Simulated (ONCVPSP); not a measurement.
# Pseudopotential generation for Pa: ONCV, PBEsol, scalar-relativistic.

ONCVPSP 4.0.1 was run on this input:

```
# ATOM AND REFERENCE CONFIGURATION
# atsym  z   nc   nv     iexc    psfile
  Pa 91.00   13    4  -116133      upf
#
#   n    l    f
    1    0    2.00
    2    0    2.00
    2    1    6.00
    3    0    2.00
    3    1    6.00
    3    2   10.00
    4    0    2.00
    4    1    6.00
    4    2   10.00
    4    3   14.00
    5    0    2.00
    5    1    6.00
    5    2   10.00
    5    3    2.00
    6    0    2.00
    6    1    6.00
    6    2    1.00
#
# PSEUDOPOTENTIAL AND OPTIMIZATION
# lmax
    3
#
#   l,   rc,      ep,       ncon, nbas, qcut
    0    1.75    0.00    4    7    4.20
    1    2.50    0.00    3    7    5.50
    2    2.85    0.00    4    9    3.50
    3    1.90    0.00    4    8   10.70
#
# LOCAL POTENTIAL
# lloc, lpopt,  rc(5),   dvloc0
    4    5    1.20    2.00
#
# VANDERBILT-KLEINMAN-BYLANDER PROJECTORs
# l, nproj, debl
    0    1    0.90
    1    3    2.80
    2    2    0.40
    3    2    0.50
#
# MODEL CORE CHARGE
# icmod, fcfact, rcfact
    2    0.70    0.90
#
# LOG DERIVATIVE ANALYSIS
# epsh1, epsh2, depsh
   -4.00    5.00    0.02
#
# OUTPUT GRID
# rlmax, drl
    6.00    0.01
#
# TEST CONFIGURATIONS
# ncnf
    4
# nvcnf
#   n    l    f
    5
    5    3    2.00
    6    0    2.00
    6    1    6.00
    6    2    1.00
    7    0    2.00
#
    5
    5    3    2.00
    6    0    2.00
    6    1    6.00
    6    2    1.00
    7    0    1.00
#
    4
    5    3    2.00
    6    0    2.00
    6    1    6.00
    6    2    0.00
#
    4
    5    3    2.00
    6    0    2.00
    6    1    6.00
    6    2    2.00
#
```

Command:

```bash
oncvpsp.x < Pa.dat > Pa.out
```

Output (shortened: citation, most of the input echo, consistency checks and plot data are left out):

```
ONCVPSP  (Optimized Norm-Conservinng Vanderbilt PSeudopotential)
scalar-relativistic version 4.0.1

#   n    l    f        energy (Ha)
    1    0    2.00    -4.1538135E+03
    2    0    2.00    -7.7379263E+02
    2    1    6.00    -6.4498443E+02
    3    0    2.00    -1.9495319E+02
    3    1    6.00    -1.5911627E+02
    3    2   10.00    -1.2759159E+02
    4    0    2.00    -4.9639379E+01
    4    1    6.00    -3.7933646E+01
    4    2   10.00    -2.6005812E+01
    4    3   14.00    -1.3294026E+01
    5    0    2.00    -1.1298831E+01
    5    1    6.00    -7.7053988E+00
    5    2   10.00    -3.8919896E+00
    5    3    2.00    -5.5497028E-01
    6    0    2.00    -2.1535613E+00
    6    1    6.00    -1.2944395E+00
    6    2    1.00    -5.1360757E-01

Reference configufation results
  iterations    23
  all-electron total energy (Ha)   -2.71985373D+04

Begin loop to  construct optimized pseudo wave functions
and semi-local pseudopoentials for all angular momenta

Calculating optimized projector #   1

 for l=   0

    Fraction of norm inside rc  0.724348
    Optimizing pswf for qcut=   4.19 a_B^-1,  ecut=   8.79 Ha
    Residual kinetic energy error=  1.27D-02 Ha

    Energy error per electron        Cutoff
         Ha          eV             Ha
         0.01000     0.27211        9.53
         0.00100     0.02721       33.68
         0.00010     0.00272       41.34
         0.00001     0.00027       57.35

   Wellstate for l =  1  n =  9
     eigenvalue =   1.5056
     asymptotic potential =   2.0056
     half-point radius =  5.0301

   Wellstate for l =  1  n = 10
     eigenvalue =   4.3056
     asymptotic potential =   4.8056
     half-point radius =  4.2031

Calculating optimized projector #   1

 for l=   1

    Fraction of norm inside rc  0.860913
    Optimizing pswf for qcut=   5.51 a_B^-1,  ecut=  15.17 Ha
    Residual kinetic energy error=  5.51D-07 Ha

    Energy error per electron        Cutoff
         Ha          eV             Ha
         0.01000     0.27211        4.26
         0.00100     0.02721        9.17
         0.00010     0.00272       11.42
         0.00001     0.00027       13.20

Calculating optimized projector #   2

 for l=   1

    Fraction of norm inside rc  0.105595
    Optimizing pswf for qcut=   5.51 a_B^-1,  ecut=  15.17 Ha
    Residual kinetic energy error=  5.27D-06 Ha

    Energy error per electron        Cutoff
         Ha          eV             Ha
         0.01000     0.27211        6.40
         0.00100     0.02721       10.58
         0.00010     0.00272       12.92
         0.00001     0.00027       14.66

Calculating optimized projector #   3

 for l=   1

    Fraction of norm inside rc  0.085557
    Optimizing pswf for qcut=   5.51 a_B^-1,  ecut=  15.17 Ha
    Residual kinetic energy error=  8.44D-05 Ha

    Energy error per electron        Cutoff
         Ha          eV             Ha
         0.01000     0.27211       10.62
         0.00100     0.02721       12.66
         0.00010     0.00272       14.99
         0.00001     0.00027       40.07

WARNING wellstate: negative energy specified for n= 7 l=  2
WARNING scattering state with energy  0.25000000
WARNING will be used for the first projector

   Wellstate for l =  2  n =  8
     eigenvalue =   0.2500
     asymptotic potential =   0.7500
     half-point radius =  8.2486

Calculating optimized projector #   1

 for l=   2

    Fraction of norm inside rc  0.582449
    Optimizing pswf for qcut=   3.49 a_B^-1,  ecut=   6.10 Ha
    Residual kinetic energy error=  1.70D-05 Ha

    Energy error per electron        Cutoff
         Ha          eV             Ha
         0.01000     0.27211        3.33
         0.00100     0.02721        4.53
         0.00010     0.00272        5.39
         0.00001     0.00027        6.96

Calculating optimized projector #   2

 for l=   2

    Fraction of norm inside rc  0.099105
    Optimizing pswf for qcut=   3.49 a_B^-1,  ecut=   6.10 Ha
    Residual kinetic energy error=  2.84D-05 Ha

    Energy error per electron        Cutoff
         Ha          eV             Ha
         0.01000     0.27211        3.36
         0.00100     0.02721        4.59
         0.00010     0.00272        5.54
         0.00001     0.00027        8.64

WARNING wellstate: negative energy specified for n= 6 l=  3
WARNING scattering state with energy  0.25000000
WARNING will be used for the first projector

   Wellstate for l =  3  n =  6
     eigenvalue =   0.2500
     asymptotic potential =   0.7500
     half-point radius =  4.0259

Calculating optimized projector #   1

 for l=   3

    Fraction of norm inside rc  0.751554
    Optimizing pswf for qcut=  10.69 a_B^-1,  ecut=  57.15 Ha
    Residual kinetic energy error=  7.94D-09 Ha

    Energy error per electron        Cutoff
         Ha          eV             Ha
         0.01000     0.27211       30.76
         0.00100     0.02721       37.22
         0.00010     0.00272       42.70
         0.00001     0.00027       47.09

Calculating optimized projector #   2

 for l=   3

    Fraction of norm inside rc  0.113958
    Optimizing pswf for qcut=  10.69 a_B^-1,  ecut=  57.15 Ha
    Residual kinetic energy error=  5.70D-09 Ha

    Energy error per electron        Cutoff
         Ha          eV             Ha
         0.01000     0.27211       28.02
         0.00100     0.02721       35.51
         0.00010     0.00272       41.63
         0.00001     0.00027       46.58

Construct Vanderbilt / Kleinmman-Bylander projectors

B matrix Hermiticity error, ll=   1
   1   2    2.2311E-04
   1   3   -3.8468E-04
   2   3    1.4837E-04

  Orthonormal projector coefficients  1.2206E+01  2.4380E+00  2.8785E-01

B matrix Hermiticity error, ll=   2
   1   2   -3.8716E-05

  Orthonormal projector coefficients  4.8393E+00  3.3373E-01

B matrix Hermiticity error, ll=   3
   1   2    1.1484E-04

  Orthonormal projector coefficients -2.0317E+00 -9.1752E-01

Model core correction analysis
  based on d2Exc/dn_idn_j

d2excae - all-electron derivatives

   -1.496000D-02   -1.619003D-02   -1.357454D-02   -8.325643D-03
   -1.618973D-02   -2.245643D-02   -1.818168D-02   -6.947194D-03
   -1.357422D-02   -1.818166D-02   -1.996256D-02   -1.340845D-02
   -8.324909D-03   -6.946489D-03   -1.340709D-02   -2.471762D-02

d2excps - pseudofunction derivatives with no core correction

   -3.211506D-02   -2.888291D-02   -2.104270D-02   -9.984271D-03
   -2.888328D-02   -3.094028D-02   -2.312829D-02   -8.794975D-03
   -2.104335D-02   -2.312886D-02   -2.186628D-02   -1.409937D-02
   -9.983702D-03   -8.794492D-03   -1.409795D-02   -2.479291D-02

rms 2nd derivative error    7.356668E-03

amplitude prefactor, scale prefactor
   20.1011    1.0781

d2excps - pseudofunction derivatives with core correction

   -1.679519D-02   -1.793020D-02   -1.517588D-02   -9.089420D-03
   -1.792987D-02   -2.256123D-02   -1.868036D-02   -8.122718D-03
   -1.517558D-02   -1.868041D-02   -1.969894D-02   -1.388904D-02
   -9.088681D-03   -8.122098D-03   -1.388766D-02   -2.484763D-02

rms 2nd derivative error    1.105108E-03

Pseudoatom total energy  -42.730714

Diagnostic tests using Vanderbilt-Kleinman-Bylander pseudopotentials
  1 or more projectors used as specified by nproj input data

   l    rcore       rmatch      e in        delta e   norm test  slope test

   0   1.7581250   1.8115055  -2.1535613  -0.0000100   0.9999957   1.0000100

   1   2.5022496   2.5782233  -1.2944395   0.0000028   1.0000978   1.0001072
   1   2.5022496   2.5782233   1.5055605   0.0000664   1.0001951   1.0001951
   1   2.5022496   2.5782233   4.3055605   0.0000252   1.0002557   1.0002557

   2   2.8542118   2.9408718  -0.5136076  -0.0000002   1.0000367   1.0000421
   2   2.8542118   2.9408718   0.2500000   0.0000006   1.0001769   1.0001769

   3   1.9003059   1.9580033  -0.5549703   0.0000002   1.0001415   1.0001310
   3   1.9003059   1.9580033   0.2500000  -0.0000034   1.0003180   1.0003180

 Testing for bound ghosts
   n   l    E NL Schr. Eq   E Basis Diag.   E Cutoff

       0                       -8.758101     41.04  WARNING - GHOST(-)
   1   0       -2.153571       -2.153318     41.04

   2   1       -1.294437       -1.294438     48.53

   3   2       -0.513608       -0.513405     54.37

   4   3       -0.554970       -0.554139    107.67

 Testing for highly-localized positive-energy ghosts
       l    <radius>/rc     E Basis Diag.   E Cutoff

       1        0.207862        3.258625     48.53  WARNING - GHOST(+)

       2        0.596665        1.803378     54.37  WARNING - GHOST(+)

Test configuration 0

   n   l     f        eae           eps        diff
   1   0  2.0000-4153.81347927
   2   0  2.0000 -773.79262945
   2   1  6.0000 -644.98443323
   3   0  2.0000 -194.95318548
   3   1  6.0000 -159.11627169
   3   2 10.0000 -127.59158583
   4   0  2.0000  -49.63937858
   4   1  6.0000  -37.93364578
   4   2 10.0000  -26.00581164
   4   3 14.0000  -13.29402603
   5   0  2.0000  -11.29883069
   5   1  6.0000   -7.70539877
   5   2 10.0000   -3.89198961
   5   3  2.0000   -0.55497028   -0.55497011    1.68D-07
   6   0  2.0000   -2.15356134   -2.15357132   -9.97D-06
   6   1  6.0000   -1.29443946   -1.29443661    2.84D-06
   6   2  1.0000   -0.51360757   -0.51360781   -2.40D-07

    Total energies and differences
      AE_ref= -2.71985373D+04  AE_tst= -2.71985373D+04  dif=  0.00D+00
      PS_ref= -4.27307144D+01  PS_tst= -4.27307144D+01  dif= -7.11D-15
      PSP excitation error=  7.11D-15

Test configuration 1

psatom: WARNING lschvkbb convergence error n,l,iter=   2   0   2
ea(ii),et,emin,emax -5.343054E-01 -5.877360E-01 -5.877360E-01 -5.877360E-01
run_config: WARNING for fully non-local PS atom, stg. 2
 WARNING no output for configuration 2

Test configuration 2

psatom: WARNING lschvkbb convergence error n,l,iter=   2   0   2
ea(ii),et,emin,emax -5.343054E-01 -5.877360E-01 -5.877360E-01 -5.877360E-01
run_config: WARNING for fully non-local PS atom, stg. 2
 WARNING no output for configuration 3

Test configuration 3

   n   l     f        eae           eps        diff
   1   0  2.0000-4154.16366952
   2   0  2.0000 -774.14401549
   2   1  6.0000 -645.33583273
   3   0  2.0000 -195.30272404
   3   1  6.0000 -159.46578022
   3   2 10.0000 -127.94141049
   4   0  2.0000  -49.98829772
   4   1  6.0000  -38.28251167
   4   2 10.0000  -26.35467025
   4   3 14.0000  -13.64272346
   5   0  2.0000  -11.64634113
   5   1  6.0000   -8.05271915
   5   2 10.0000   -4.23940044
   5   3  2.0000   -0.89313693   -0.89149955    1.64D-03
   6   0  2.0000   -2.49796351   -2.49694106    1.02D-03
   6   1  6.0000   -1.62801421   -1.62776456    2.50D-04

    Total energies and differences
      AE_ref= -2.71985373D+04  AE_tst= -2.71978812D+04  dif=  6.56D-01
      PS_ref= -4.27307144D+01  PS_tst= -4.20742125D+01  dif=  6.57D-01
      PSP excitation error= -4.13D-04

Test configuration 4

   n   l     f        eae           eps        diff
   1   0  2.0000-4153.51495247
   2   0  2.0000 -773.49350349
   2   1  6.0000 -644.68528807
   3   0  2.0000 -194.65535121
   3   1  6.0000 -158.81845069
   3   2 10.0000 -127.29356882
   4   0  2.0000  -49.34170784
   4   1  6.0000  -37.63597386
   4   2 10.0000  -25.70812809
   4   3 14.0000  -12.99646720
   5   0  2.0000  -11.00153418
   5   1  6.0000   -7.40800073
   5   2 10.0000   -3.59405169
   5   3  2.0000   -0.26211761   -0.26314583   -1.03D-03
   6   0  2.0000   -1.85459249   -1.85535486   -7.62D-04
   6   1  6.0000   -1.00147326   -1.00174992   -2.77D-04
   6   2  2.0000   -0.25910181   -0.25886327    2.39D-04

    Total energies and differences
      AE_ref= -2.71985373D+04  AE_tst= -2.71989200D+04  dif= -3.83D-01
      PS_ref= -4.27307144D+01  PS_tst= -4.31133601D+01  dif= -3.83D-01
      PSP excitation error= -4.62D-05
```

Note: ghosts flagged at negative energy: s at -238.3 eV; GHOST(+) flagged for d at 49.1 eV, p at 88.7 eV. A true bound ghost makes a file unfit for plane-wave use.

The run took about 5.8 s on one core of a shared server CPU.
